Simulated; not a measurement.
Reaction: BNH2 (SMILES B=N) → BNH (SMILES [B]=N, doublet) + H (doublet) (the B-H bond breaks)
Each species at its own B3LYP-D3(BJ)/def2-TZVP minimum.

Property: bond dissociation energy (enthalpy at 298 K, B3LYP-D3(BJ) rigid-rotor harmonic-oscillator terms), in kcal/mol. UHF or UKS for unpaired electrons; spin-orbit terms are left out. CBS(X,Y): correlation extrapolated as X^-3, Hartree-Fock from the larger set (Q,5: extrapolated as (X+1)exp(-9√X)). A bracket is a step between two methods taken in the basis named. The functionals are non-relativistic, so their misses hold any scalar relativity. 'core' is core correlation in cc-pwCVTZ, 'X2C' scalar relativity in cc-pVTZ-DK, both at CCSD(T). For partners of very few electrons the exact lower level stands in for a higher one. The UHF reference of HBN ([B]=N, doublet) is spin-contaminated (<S^2> up to 0.10 over the pure value in the sets run).

CCSD(T)/CBS(cc-pVQZ,cc-pV5Z) + [CCSDT(Q) - CCSD(T)]/cc-pVQZ + [CCSDTQ - CCSDT(Q)]/cc-pVDZ + core + X2C gives 112.1 kcal/mol.

Q: What does PBE/def2-TZVPD give here, and how do the other levels compare?

A: PBE gives 108.9 kcal/mol, 3.2 kcal/mol below it. Differences of the others: r2SCAN/def2-TZVPD -4.6; PBE0/def2-TZVPD -3.2; wB97M-V/def2-TZVPD 2.4; CCSD(T)/CBS(cc-pVQZ,cc-pV5Z) + core + X2C 0.3 kcal/mol. Nearer than PBE: wB97M-V/def2-TZVPD, CCSD(T)/CBS(cc-pVQZ,cc-pV5Z) + core + X2C.
